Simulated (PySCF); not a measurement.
Species: Ga(OCMe2)Et3, C₉H₂₁GaO.
SMILES: `C[CH2][Ga]([CH2]C)([CH2]C)<-[O]=C(C)C`

Method used: TDDFT PBE0/def2-SVPD, vertical, gas phase, core orbitals frozen in the response (PySCF 2.14.0, density-fitted response routines). Geometry: PBE0-D3(BJ)/def2-SVP, one conformer, isolated molecule. The PBE0/def2-SVPD calculation is non-relativistic and has no spin–orbit coupling, an omission that weighs most on gallium.

Each state is given a Gaussian of 0.5 eV full width at half maximum, with ε(max) = 2.175×10⁸ f / Δν̃ (Δν̃ the width in cm⁻¹). The cross-section is σ = 3.8235×10⁻²¹ ε cm², given in Mb (10⁻¹⁸ cm²). The width is an assumption, not a result. The curve ends short of the highest state used, and states not computed would add to its high-energy end.

(E (eV), σ (Mb)): (2.79, 0.00), (2.86, 0.01), (2.94, 0.02), (3.01, 0.05), (3.08, 0.12), (3.16, 0.30), (3.23, 0.58), (3.30, 1.03), (3.38, 1.76), (3.45, 2.51), (3.52, 3.24), (3.60, 3.82), (3.67, 3.96), (3.74, 3.69), (3.82, 3.00), (3.89, 2.23), (3.96, 1.50), (4.03, 0.90), (4.11, 0.44), (4.18, 0.21), (4.25, 0.10), (4.33, 0.04), (4.40, 0.03), (4.47, 0.03), (4.55, 0.04), (4.62, 0.04), (4.69, 0.05), (4.77, 0.06), (4.84, 0.09), (4.91, 0.16), (4.99, 0.34), (5.06, 0.63), (5.13, 1.08), (5.21, 1.77), (5.28, 2.48), (5.35, 3.21), (5.42, 3.86), (5.50, 4.47), (5.57, 4.87), (5.64, 5.16), (5.72, 5.31), (5.79, 5.24), (5.86, 4.96), (5.94, 4.49)

Q: Locate the maxima and give the states behind the curve.

A: 339 nm (3.66 eV), ε about 1000, made up of S1 (12%) and S2 (88%); 216 nm (5.73 eV), ε about 1400, made up of S4 (14%), S6 (41%) and S7 (35%) (ε in L mol⁻¹ cm⁻¹; maxima over ε = 5, shares over 10%). The states used: S1 3.54 eV (f 0.0028); S2 3.67 eV (f 0.017); S3 4.69 eV (f 0.0002); S4 5.42 eV (f 0.010); S5 5.49 eV (f 0.0047); S6 5.76 eV (f 0.011); S7 5.87 eV (f 0.011); S8 6.26 eV (f 0.0027); S9 6.32 eV (f 0.0008); S10 6.33 eV (f 0.0049); S11 6.40 eV (f 0.0080); S12 6.45 eV (f 0.0001); S13 6.47 eV (f 0.0046); S14 6.51 eV (f 0.0029); S15 6.54 eV (f 0.0041).

Q: What would ε be at 5.73 eV, the highest of these maxima, with half the width (0.25 eV)?

A: About 1670 L mol⁻¹ cm⁻¹ against 1390, a factor of about 1.2; a lone state at its own centre would give exactly 2.

Q: On this curve, what absorbance would a 10⁻⁴ mol/L sample give at 365 nm over a 1 cm path?

A: 365 nm is 3.397 eV, where ε is about 500 L mol⁻¹ cm⁻¹, so A = ε c l ≈ 0.05 (Beer–Lambert, with the gas-phase spectrum and the assumed width).

Q: Does any computed singlet lie in the visible range?

A: No computed singlet lies in the visible range (380 to 750 nm); the lowest, at 350 nm, stands 0.28 eV above its violet end (3.26 eV).

Hardware: 2 threads, AMD EPYC 9R45 (x86_64), on a shared host. Cost: 1.9 min wall, 4.3 min CPU (grids of density and orbitals included), 3.3 GiB resident at most.
